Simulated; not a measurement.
Values are calculated unless marked as measured or tabulated.
Species: No7+. Configuration: [Hg] 5f(5/2: 6, 7/2: 4) 6p(1/2: 1, 3/2: 4) (not the ground configuration). Code: a radial shooting solver on a logarithmic mesh with Libxc functionals. Model: Dirac Kohn-Sham, PBE, spin-unpolarised, spherical densities, finite nucleus; Fermi nuclear charge, rms radius 5.9 fm (estimated from 0.836 A^(1/3) + 0.57 fm).

Radial electron density D(r) = 4 pi r^2 rho(r):

r (bohr),D(r) (e/bohr)
0.00156,66.98
0.002081,88.75
0.002797,114.1
0.003731,138.9
0.004976,159.0
0.006637,169.1
0.008852,165.8
0.01181,153.3
0.01575,145.8
0.021,158.9
0.02801,188.5
0.03736,202.2
0.05023,179.7
0.067,166.5
0.08936,194.3
0.1192,189.8
0.159,138.8
0.212,143.3
0.2828,141.5
0.3771,79.19
0.503,55.42
0.6709,49.94
0.8948,30.79
1.203,16.18
1.605,6.406
2.14,1.241
2.854,0.08697
3.807,0.001506

D(r) has 4 maxima, at r = 0.00713, 0.0359, 0.102, 0.247 bohr, and minima at 0.0155, 0.0633, 0.178 bohr, inside which lie 2.13, 10.75, 30.27 electrons.

The run behind this needed 0.24 s of wall time on one thread (processor not recorded).
